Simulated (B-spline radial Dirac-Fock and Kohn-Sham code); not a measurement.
Fm: scattering cross sections and density moments

System: neutral fermium, [Rn] 5f11 7s2 7p1 (an excited configuration).

Input of the calculation (task.json; shells as n, l, electrons):

```json
{"items": [{
  "Z": 100,
  "q": 0,
  "cfg": [[1, 0, 2], [2, 0, 2], [2, 1, 6], [3, 0, 2], [3, 1, 6], [3, 2, 10], [4, 0, 2], [4, 1, 6], [4, 2, 10], [4, 3, 14], [5, 0, 2], [5, 1, 6], [5, 2, 10], [5, 3, 11], [6, 0, 2], [6, 1, 6], [7, 0, 2], [7, 1, 1]],
  "A": 257,
  "rrms": 5.8852,
  "do": ["scatter"],
  "s": [0.0, 0.04, 0.06, 0.07, 0.09, 0.11, 0.13, 0.17, 0.21, 0.26, 0.32, 0.4, 0.49, 0.61, 0.77, 0.95, 1.19, 1.48, 1.84, 2.29, 2.85, 3.55, 4.42],
  "pz": [0, 0.1, 0.14, 0.2, 0.29, 0.42, 0.59, 0.85, 1.2, 1.7, 2.5, 3.5, 5.0, 7.2, 10.0, 15.0, 21.0, 30.0, 42.0, 61.0, 87.0],
  "hv_scatter": [1000, 8047.8, 10000, 17479.3, 50000, 100000, 200000, 500000]
}]}
```

Launch: `python xray_run.py task.json out`

These are calculated numbers from a radial B-spline solver; the model is relativistic Hartree-Fock (Dirac-Fock) wave functions, averaged over the configuration.

| Quantity | Value |
| --- | --- |
| Sum of ⟨r⟩ | 61.07 bohr |
| Sum of ⟨r²⟩ | 111.5 bohr² |
| Sum of ⟨1/r⟩ | 920.15 per bohr |
| Langevin diamagnetic susceptibility | -88.3 × 10⁻⁶ cm³/mol |
| Lamb shielding (α²/3)Σ⟨1/r⟩ | 16330 ppm |

Coherent scattering is the Thomson cross section weighted by f₀², without anomalous dispersion; incoherent scattering is Klein-Nishina weighted by S. The Lamb formula is the non-relativistic shielding expression. Electron correlation is left out.

| hν (keV) | coherent (b) | incoherent (b) | incoherent per electron (b) |
| --- | --- | --- | --- |
| 1 | 6363 | 1.711 | 0.0171 |
| 8.0478 | 3112 | 15.35 | 0.153 |
| 10 | 2613 | 18.02 | 0.180 |
| 17.4793 | 1519 | 25.80 | 0.258 |
| 50 | 376.6 | 38.12 | 0.381 |
| 100 | 124.8 | 40.40 | 0.404 |
| 200 | 37.95 | 37.00 | 0.370 |
| 500 | 7.154 | 28.00 | 0.280 |

Incoherent scattering overtakes coherent scattering between 200 and 500 keV.
